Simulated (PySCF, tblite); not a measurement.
Isomers of C4H5F3OS. Method: GFN2-xTB as coded in tblite; computed harmonic values from a numerical Hessian at the method's own geometry, unscaled. The method is semi-empirical: single wavenumbers can be off by several per cent or more. One conformer each.

Electronic energies: PBE0/pcSseg-1 single points on the GFN2-xTB geometries (PySCF, gas phase).

```tsv
SMILES	electronic energy, lowest = 0 (kcal/mol)
CC(=S)OCC(F)(F)F	0.0
CSCC(=O)C(F)(F)F	7.2
CCC(=S)OC(F)(F)F	1.3
```

Question: How do GFN2-xTB zero-point energies change the relative energies?

Answer: 
| SMILES | ZPE (kcal/mol) | of it from modes above 1550 cm⁻¹ | electronic (kcal/mol) | with ZPE, lowest = 0 (kcal/mol) | lowest mode (cm⁻¹) | rings |
| --- | --- | --- | --- | --- | --- | --- |
| CC(=S)OCC(F)(F)F | 55.3 | 21.4 | 0.0 | 0.0 | 27 | 0 |
| CCC(=S)OC(F)(F)F | 56.0 | 21.7 | 1.3 | 2.0 | 30 | 0 |
| CSCC(=O)C(F)(F)F | 54.7 | 24.2 | 7.2 | 6.6 | 24 | 0 |

The zero-point energies span 1.3 kcal/mol, from `CSCC(=O)C(F)(F)F` to `CCC(=S)OC(F)(F)F`. The order is unchanged.

Question: And how do the electronic energies of GFN2-xTB itself compare?

Answer: `CC(=S)OCC(F)(F)F` 6.1; `CCC(=S)OC(F)(F)F` 0.0; `CSCC(=O)C(F)(F)F` 20.5 kcal/mol, lowest = 0. Against the energies above, taken from the same isomer `CC(=S)OCC(F)(F)F`, the largest difference is 7.4 kcal/mol.

Wall-clock times with 14 atoms in the input, where recorded: PBE0/pcSseg-1 NMR shielding in PySCF (3 runs), 26 to 28 s each. They ran on one thread of Arm Neoverse V1 or Arm Neoverse V2 (where recorded). Some hosts were shared with other jobs, which can slow a run.
